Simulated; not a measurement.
The same substitution along the group F, Cl, Br, I.

Program: an electronic-structure code. Geometries: PBE0-D4/def2-TZVP. ΔE: electronic, gas phase. CCSD(T)/CBS is the MP2 limit (def2-TZVPP, def2-QZVPP) plus CCSD(T) − MP2 in def2-TZVPP, frozen cores. This one scheme is used for every species. Functionals use def2-TZVPP. def2 core potentials past Kr. For Br, I outer-core shells are correlated without core-valence functions, which leaves a few kJ/mol of doubt a bond. Scalar relativity is left out up to krypton. One conformer a species, not always the lowest.

```csv
reaction,RPA@PBE/def2-TZVPP (eV),revPBE-D4 (eV),MP2/CBS(def2) (eV),CCSD(T)/CBS(def2) (eV)
`OC(O)F` + NH₃ → `NC(O)O` + H–F,0.05,0.03,-0.08,-0.02
`OC(O)Cl` + NH₃ → `NC(O)O` + HCl,-0.24,-0.12,-0.17,-0.20
`OC(O)Br` + NH₃ → `NC(O)O` + HBr,-0.21,-0.09,-0.13,-0.18
`OC(O)I` + NH₃ → `NC(O)O` + HI,-0.23,-0.06,-0.07,-0.14
```

Largest T1 diagnostic: 0.011, for `OC(O)F`.

Wall times of runs on species here: PBE0-D4/def2-TZVP vibrational analysis (10 runs), 1.2 s to 2 min each. They ran on 2 threads of various AMD EPYC, Arm Neoverse and Intel Xeon processors (where recorded). Some shared hosts; development build.
